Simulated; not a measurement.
`CC(=N)[SeH]` + BH₃ → `B[SeH]` + `CC=N` at 700 K and 1 bar (formal exchange of groups at the Se–C bond).

Program: an electronic-structure code. Geometries: PBE0-D4/def2-TZVP. ΔE: electronic, gas phase. CCSD(T)/CBS is the MP2 limit (def2-TZVPP, def2-QZVPP) plus CCSD(T) − MP2 in def2-TZVPP, frozen cores. This one scheme is used for every species. For Se outer-core shells are correlated without core-valence functions, which leaves a few kJ/mol of doubt a bond. Scalar relativity is left out up to krypton. One conformer a species, not always the lowest.

```
      species  CCSD(T)/CBS energy (Eh)  H − E (kJ/mol)  S (J/(mol·K))
`CC(=N)[SeH]`              -2534.50118           238.1          410.1
          BH₃                -26.55200            96.5          225.0
     `B[SeH]`              -2427.30556           113.4          312.4
       `CC=N`               -133.79309           226.8          331.3
```

H − E and S are ideal-gas, rigid-rotor, harmonic terms from PBE0-D4/def2-TZVP, for one conformer and one mirror image of each species. 1 Eh = 2625.50 kJ/mol, R = 8.31446 J/(mol·K).

Question: By hand: ΔE, ΔH, ΔS and ΔG.

Answer: ΔE = (-2427.30556) + (-133.79309) − (-2534.50118) − (-26.55200) = -0.04547 Eh = -119.4 kJ/mol. Δ(H − E) = 113.4 + 226.8 − 238.1 − 96.5 = 5.6, so ΔH = -113.8 kJ/mol. ΔS = 312.4 + 331.3 − 410.1 − 225.0 = 8.6 J/(mol·K). ΔG = -113.8 − 700 × (8.6)/1000 = -119.8 kJ/mol.

Question: By hand: the equilibrium constant, and the temperature at which ΔG would vanish if ΔH and ΔS stayed fixed.

Answer: log₁₀ K = −ΔG/(RT ln 10) = 8.9. ΔH and −TΔS have one sign here, so there is no such temperature.

The number of gas molecules stays the same, so ΔS is small and ΔH decides. A doubt of 5 kJ/mol in ΔE shifts log₁₀ K by 0.4 here. Other conformers and mirror images would add mixing entropy, several J/(mol·K) or more a flexible species. These are equilibria of isolated gas molecules and say nothing of rates. Largest T1 diagnostic: 0.013 (customary marks: 0.02 for closed shells, 0.045 for open ones).

ΔS is within the doubt of such terms, so its sign, and with it that verdict, could turn.

Wall-clock times of runs on species here (4 to 9 atoms): PBE0-D4/def2-TZVPP single point (4 runs), 0.45 to 2.2 s each on 2 to 4 threads; CCSD(T)/def2-TZVPP single point (4 runs), 0.85 to 86 s each on 2 to 4 threads; MP2/def2-QZVPP single point (2 runs), 6.5 to 16 s each on 2 to 4 threads; PBE0-D4/def2-TZVP relaxation (4 runs), 2 to 25 s each on 2 to 4 threads; PBE0-D4/def2-TZVP vibrational analysis (4 runs), 3.5 to 84 s each on 2 to 4 threads; CCSD(T)/def2-QZVPP single point (2 runs), 4.6 s to 3.2 min each on 2 threads. The processor was Arm Neoverse V2 (where recorded). Some hosts were shared with other jobs. The program was a development build.
